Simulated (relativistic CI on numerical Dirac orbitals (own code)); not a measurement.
# One change at a time: Fl LXXVIII

Base calculation: Dirac-Coulomb-Breit CI, separate exchange-only KLI orbitals for each configuration, a model potential for QED, unscaled Slater integrals.

Configurations in the expansion (outside the closed core [Ar] 3d10): 4s2.4p6.4d, 4s2.4p6.4f, 4s2.4p5.4d2, 4s2.4p5.4d.4f, 4s.4p6.4d2, 4s.4p6.4d.4f, 4s2.4p6.5s, 4s2.4p6.5p, 4p6.4d3, 4p5.4d4, 4p5.4d3.4f, 4s.4p6.4f2, 4s.4p5.4f3, 4p6.4f3. Double excitations out of closed p, d and f shells are left out; levels of such configurations are missing from the list, as are those of other unlisted configurations, and high levels can miss mixing partners.

Variants: (1) Breit term removed. Shifts of the energy above 4s2.4p6.4d 2D_3/2, in eV, for the lowest level and the first level of each name with at least 55 % of one term (blank where a level changes its place among those of its configuration and J or its character, or is not in the variant):

```csv
Level,Base,Δ(1)
4s2.4p6.4d 2D_3/2,0.000,0.000
4s2.4p6.4d 2D_5/2,178.821,+2.660
4s2.4p5.4d2 4D°_1/2,313.752,+1.231
4s2.4p5.4d2 4G°_9/2,486.786,+4.464
4s2.4p5.4d2 2H°_11/2,495.166,+4.998
4s2.4p5.4d2 2G°_9/2,510.036,+4.498
4s2.4p5.4d2 2P°_1/2,543.070,+3.832
4s2.4p6.4f 2F°_5/2,572.577,+4.307
4s2.4p6.4f 2F°_7/2,601.645,+5.936
4s2.4p5.4d2 4G°_11/2,664.668,+7.313
4s2.4p5.4d.4f 4G_5/2,834.330,+5.351
4s2.4p5.4d.4f 4D_1/2,853.254,+5.237
```

At this charge energies of transitions that change n are usually good to better than 1 %, and those within a shell (Δn = 0) to a few per cent.

Ionisation energy from the two ground configurations alone: base 6194.46 eV; Breit term removed 6201.75 eV.

LS names give the leading component of a level, which can be under half, so a name can repeat, a term be missing and a line seem to break the LS rules.

Run times: of two timed runs behind this, the shorter took 1.4 s of wall time and the longer 1.7 s, on one thread of Intel Xeon Platinum 8375C (Ice Lake). The hosts were shared with other jobs.
